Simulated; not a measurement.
The protactinium ion Pa68+, configuration [Ar] 3d5. Calculated with a radial shooting solver on a logarithmic mesh with Libxc functionals: non-relativistic Kohn-Sham, LB94 model potential, spin-polarised, spherical densities, point nucleus; open shells are filled with parallel spins first (spin-orbit coupling, left out, can overturn this in heavy ions); relativity is left out, which matters for an element this heavy.

Unscreened Slater integrals over Kohn-Sham orbitals (eV). They are taken over the spin-up orbitals.

integral,value
"F0(3d,3d)",183.38
"F2(3d,3d)",95.376
"F4(3d,3d)",61.837
"F0(3d,3p)",166.42
"F2(3d,3p)",79.219
"G1(3d,3p)",80.483
"G3(3d,3p)",54.933
"F0(3d,3s)",160.24
"G2(3d,3s)",56.357
"F0(3d,2p)",230.33
"F2(3d,2p)",74.078
"G1(3d,2p)",71.305
"G3(3d,2p)",41.337
"F0(3p,3p)",156.61
"F2(3p,3p)",78.904
"F0(3p,3s)",151.52
"G1(3p,3s)",96.134
"F0(3p,2p)",206.41
"F2(3p,2p)",53.467
"G0(3p,2p)",20.724
"G2(3p,2p)",23.165
"F0(3s,3s)",147.44
"F0(3s,2p)",193.30
"G1(3s,2p)",19.913
"F0(2p,2p)",424.75
"F2(2p,2p)",204.02

Derived for the open shells (J is the average intra-shell exchange parameter used in DFT+U). 3d: Racah B = F2/49 - 5 F4/441 = 1.245 eV, C = 35 F4/441 = 4.908 eV, C/B = 3.94, F4/F2 = 0.648, J = (F2 + F4)/14 = 11.23 eV.

The calculation behind this took 0.1 s on one thread (processor not recorded).
